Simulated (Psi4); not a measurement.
**MP2, SCS-MP2 and SOS-MP2 from spin components**

System: H$_{2}$Cl$_{3}$NSi (SMILES N[Si](Cl)(Cl)Cl), singlet, geometry from GFN2-xTB. Level: MP2/def2-SVP (Psi4). Sums are taken with unrounded values, so a last digit can differ.

Here is a job for Psi4.
```
memory 2 GB

molecule {
0 1
  N     1.87252591   -0.49085442   -0.18091487
  Si    0.22326750   -0.06064048   -0.01160200
  Cl   -0.81432814   -1.27879375   -1.22797358
  Cl    0.07479977    1.86716518   -0.56076920
  Cl   -0.49600182   -0.25747016    1.87498709
  H     2.16379352   -1.45390976   -0.18487486
  H     2.60679347    0.11353587    0.14755370
}

set basis def2-svp
set freeze_core true

energy('mp2')
print_variables()
```

It gave an SCF energy of -1722.670796 Eh, a same-spin correlation energy of -0.175685 Eh and an opposite-spin one of -0.479614 Eh.

Question: Work out the MP2, SCS-MP2 (6/5 and 1/3) and SOS-MP2 (1.3 and 0) correlation and total energies.

Answer: MP2: -0.479614 + (-0.175685) = -0.655299 Eh, total -1723.326095 Eh, as the program printed. SCS-MP2: 1.2 × (-0.479614) + (-0.175685)/3 = -0.634099 Eh, total -1723.304895 Eh. SOS-MP2: 1.3 × (-0.479614) = -0.623499 Eh, total -1723.294294 Eh. Opposite spins carry 73 % of the MP2 correlation; same-spin pairs are already kept apart by exchange.
